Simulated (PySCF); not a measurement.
Isomers of C7H8. The calculation used PBE0-D3(BJ)/def2-SVP geometry optimisation, gas phase (PySCF). One conformer each; no zero-point energy, no entropy. No frequencies were run at this level. Point groups hold within 0.08 Å.

Question: Order them by energy at this level, lowest first, and give relative energies in kcal/mol.
A. `C1[C@H]2[C@@H]3[C@H]2[C@@H]2[C@H]1[C@H]32` (quadricyclane)
B. `c1ccc(C)cc1`
C. `[CH:1]#[C:2][C:3]#[C:4][CH2:5][CH2:6][CH3:7]` with C4–C5–C6–C7 -63°
D. `[CH:1]#[C:2][C:3](=[CH2:4])[CH2:5][CH:6]=[CH2:7]` with C2–C3–C5–C6 63°, C3–C5–C6–C7 123°
E. spiro[2.4]hepta-4,6-diene, `C1=CC2(C=C1)CC2`

Answer: B (0.0), E (42.3), A (58.9), D (85.4), C (89.8).

As drawn, the lowest has an aromatic ring, which the highest lacks; the highest has a C≡C bond, which the lowest lacks.

```csv
SMILES,E (Eh),E rel (kcal/mol),dipole (D),point group,"A, B, C (MHz)"
Cc1ccccc1,-271.05556,0.0,0.41,–,"5537, 2521, 1751"
C1=CC2(C=C1)CC2,-270.98810,42.3,1.12,C2v,"6141, 2461, 2034"
C1[C@H]2[C@@H]3[C@H]2[C@@H]2[C@H]1[C@H]32,-270.96177,58.9,0.02,C2v,"4444, 4391, 3279"
C#CC(=C)CC=C,-270.91944,85.4,0.27,C1,"4153, 1770, 1354"
C#CC#CCCC,-270.91246,89.8,1.30,C1,"7513, 1056, 960.9"
```

Q: How do the relative energies change in single points at PBE0/pcSseg-1 (no added dispersion term) on the same geometries?

A: 
```json
{"SMILES": "Cc1ccccc1", "PBE0-D3(BJ)/def2-SVP (kcal/mol)": "0.0", "PBE0/pcSseg-1 (kcal/mol)": "0.0", "shift": "0.0"}
{"SMILES": "C1=CC2(C=C1)CC2", "PBE0-D3(BJ)/def2-SVP (kcal/mol)": "42.3", "PBE0/pcSseg-1 (kcal/mol)": "42.6", "shift": "+0.3"}
{"SMILES": "C1[C@H]2[C@@H]3[C@H]2[C@@H]2[C@H]1[C@H]32", "PBE0-D3(BJ)/def2-SVP (kcal/mol)": "58.9", "PBE0/pcSseg-1 (kcal/mol)": "62.1", "shift": "+3.2"}
{"SMILES": "C#CC(=C)CC=C", "PBE0-D3(BJ)/def2-SVP (kcal/mol)": "85.4", "PBE0/pcSseg-1 (kcal/mol)": "80.7", "shift": "-4.7"}
{"SMILES": "C#CC#CCCC", "PBE0-D3(BJ)/def2-SVP (kcal/mol)": "89.8", "PBE0/pcSseg-1 (kcal/mol)": "85.3", "shift": "-4.5"}
```

Each column counts from its own lowest isomer. The order is unchanged; the largest shift is 4.7 kcal/mol.

Wall-clock times with 15 atoms in the input: PBE0/pcSseg-1 NMR shielding (5 runs), 15 to 28 s each; PBE0-D3(BJ)/def2-SVP geometry optimisation (5 runs), 22 to 57 s each. They ran on one thread of Arm Neoverse V1 (where recorded). This isn't a like-for-like benchmark. Some hosts were shared with other jobs.
